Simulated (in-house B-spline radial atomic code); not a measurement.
Configurations of Am7+, with energies counted from [Xe] 4f14 5d10 5f3 6s2 6p5. Method: Dirac-Hartree-Fock, average of configuration, Fermi nucleus of rms radius 5.9048 fm. Calculated with a B-spline radial code for spherical atoms. Energies include first-order Breit, QED and recoil terms.

Occupations are held fixed; configurations that lie above the ionisation limit could autoionise.

| configuration | E - E(ref) (eV) | highest orbital | its <r> (bohr) |
| --- | --- | --- | --- |
| [Xe] 4f14 5d10 5f2 6s2 6p5 6d1 | 23.286 | 6d5/2 | 1.909 |
| [Xe] 4f14 5d10 5f3 6s2 6p4 9s1 | 85.38 | 9s1/2 | 6.063 |
| [Xe] 4f14 5d10 5f2 6s2 6p5 10d1 | 85.609 | 10d5/2 | 10.41 |
| [Xe] 4f14 5d10 5f3 6s2 6p4 6g1 | 86.875 | 6g7/2 | 4.915 |
| [Xe] 4f14 5d10 5f2 6s2 6p5 10g1 | 91.688 | 10g7/2 | 16.33 |
| [Xe] 4f14 5d10 5f3 6s2 6p4 8g1 | 98.117 | 8g7/2 | 9.9 |
| [Xe] 4f14 5d9 5f3 6s2 6p5 10g1 | 212.44 | 10g7/2 | 16.28 |

Order these further configurations by energy, lowest first.
A. [Xe] 4f14 5d10 5f3 6s2 6p4 7s1
B. [Xe] 4f14 5d10 5f3 6s2 6p4 9d1
C. [Xe] 4f14 5d10 5f3 6s2 6p4 7g1
D. [Xe] 4f14 5d10 5f3 6s2 6p4 7d1
E. [Xe] 4f14 5d10 5f2 6s2 6p5 6g1

A (45.397 eV), D (69.49 eV), E (75.074 eV), B (92.25 eV), C (93.655 eV).

How far above the reference does [Xe] 4f14 5d10 5f2 6s2 6p5 9s1 lie?

73.616 eV; its least bound orbital is 9s1/2 with <r> = 6.04 bohr.

How far above the reference does [Xe] 4f14 5d10 5f4 6s2 6p4 lie?

14.614 eV; its least bound orbital is 5f7/2 with <r> = 1.098 bohr.

Cost: 15 timed runs behind this took 1.9 to 4 s of wall time each (median 3.1 s), on one thread (processor not recorded).
